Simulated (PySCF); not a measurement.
PySCF was given this input:
```python
from pyscf import gto, scf, mp

mol = gto.M(
    atom='''
C     0.745367    0.856463   -0.262840
N    -0.511604    1.070377   -0.177436
C    -1.100808   -0.191148    0.156470
N    -0.060620   -1.169740    0.258772
C     1.028215   -0.548492    0.010741
H     1.453631    1.627620   -0.503387
H    -1.826022   -0.485767   -0.606745
H    -1.647332   -0.117358    1.100449
H     1.988646   -1.029892    0.014099
''',
    basis='cc-pvdz',
    charge=0,
    spin=0,
    verbose=4,
    max_memory=1800,
)

mf = scf.RHF(mol)
mf.kernel()

pt = mp.MP2(mf, frozen=5)
pt.kernel()
print('E(MP2) = %.10f' % pt.e_tot)
```

### Question
What does this run give for the SCF-reference HOMO energy, SCF-reference dipole moment, nuclear repulsion energy, SCF-reference Mulliken (on the basis functions themselves) charges in atom order, MP2 correlation energy?

### Answer

```
Quantity                                                                                                                                                      Value
--------------------------------------------------------------------------------  ---------------------------------------------------------------------------------
SCF-reference HOMO energy                                                                                                                                 -10.97 eV
SCF-reference dipole moment                                                                                                                                  1.43 D
nuclear repulsion energy                                                                                                                                162.3050 Eh
SCF-reference Mulliken (on the basis functions themselves) charges in atom order  C1 0.08, N2 -0.33, C3 0.26, N4 -0.33, C5 0.08, H6 0.04, H7 0.07, H8 0.07, H9 0.04
MP2 correlation energy                                                                                                                                   -0.7122 Eh
```
